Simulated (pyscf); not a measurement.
Single points on ωB97X-D3(BJ)/def2-SVP structures (PySCF, gas phase).

SMILES: FC(O[Si](O)(O)O)(F)F
```xyz
12

O      1.0050     0.3957     0.4807
Si    -0.3741     0.6772    -0.3526
O     -0.8757     2.2235    -0.2285
O     -0.2223     0.2715    -1.9303
O     -1.5909    -0.2791     0.3694
C     -1.4324    -1.5457     0.7289
F     -0.7966    -2.2616    -0.2287
F     -2.6029    -2.1247     0.9587
F     -0.6881    -1.6613     1.8470
H      0.9276     0.2132     1.4233
H     -1.4999     2.5498    -0.8844
H     -0.0204    -0.6488    -2.1315
```

### Question
How much does it cost (ΔH, 298 K, ωB97M-D3(BJ)/def2-TZVP) to split HO–Si(OH)(OH)–O–C(F)(F)–F at its O–Si bond into HO–Si•(OH)–OH + •O–C(F)(F)–F?

### Answer
O–Si to HO–Si•(OH)–OH + •O–C(F)(F)–F: 137.6 kcal/mol. The 7 functionals that were run give +125.5 (PBE) to +139.8 kcal/mol (M06-2X). Other isomers of HO–Si•(OH)–OH, •O–C(F)(F)–F were not searched in full and may lie lower.
